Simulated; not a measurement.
Problem. All-electron atom: the seaborgium ion Sg6+ in [Rn] 5f14. Method: Dirac Kohn-Sham, BLYP, spin-unpolarised, spherical densities, finite nucleus; Fermi nuclear charge, rms radius 5.97 fm (estimated from 0.836 A^(1/3) + 0.57 fm); computed with a radial shooting solver on a logarithmic mesh with Libxc functionals. Some entries of the table are withheld. Estimate them.

orbital,occ.,eigenvalue (eV),r(max) (bohr),<r^2> (bohr^2)
1s1/2,2,-165198.0,0.006081,0.0001705
2s1/2,2,-32744.13,0.03845,0.002446
2p1/2,2,-31814.65,0.02596,0.001613
2p3/2,4,-23842.19,0.03692,0.002763
3s1/2,2,-8678.222,0.1098,0.01601
3p1/2,2,(1),0.1004,0.01410
3p3/2,4,(2),0.1218,0.02008
3d3/2,4,-5631.960,0.09253,0.01479
3d5/2,6,-5285.004,0.09792,0.01633
4s1/2,2,-2442.840,0.2431,0.07237
4p1/2,2,-2229.855,0.2377,0.07072
4p3/2,4,-1699.967,0.2774,0.09544
4d3/2,4,-1366.300,0.2635,0.09163
4d5/2,6,-1275.982,0.2741,0.09889
4f5/2,6,-836.6123,0.2262,0.08676
4f7/2,8,-810.6951,0.2307,0.09001
5s1/2,2,-644.0891,0.4888,0.2872
5p1/2,2,-552.3012,0.4956,0.3016
5p3/2,4,-407.6803,0.5726,0.4066
5d3/2,4,-273.6950,(3),0.4746
5d5/2,6,-252.6793,(4),0.5150
6s1/2,2,(5),0.9990,1.284
6p1/2,2,-128.0422,1.062,(6)
6p3/2,4,-101.2782,1.257,(7)
5f5/2,6,-100.0284,0.6970,0.8332
5f7/2,8,-96.2647,0.7114,0.8766
6d3/2,0,-65.9257,1.521,3.311
6d5/2,0,-63.3603,1.589,3.584
7s1/2,0,-60.6301,2.157,5.671

Solution. 
(1) 3p1/2 eigenvalue (eV): -8233.207
(2) 3p3/2 eigenvalue (eV): -6330.136
(3) 5d3/2 r(max) (bohr): 0.5983
(4) 5d5/2 r(max) (bohr): 0.6213
(5) 6s1/2 eigenvalue (eV): -158.2783
(6) 6p1/2 <r^2> (bohr^2): 1.505
(7) 6p3/2 <r^2> (bohr^2): 2.118

The run behind this took 0.27 s of wall time on one thread (processor not recorded).
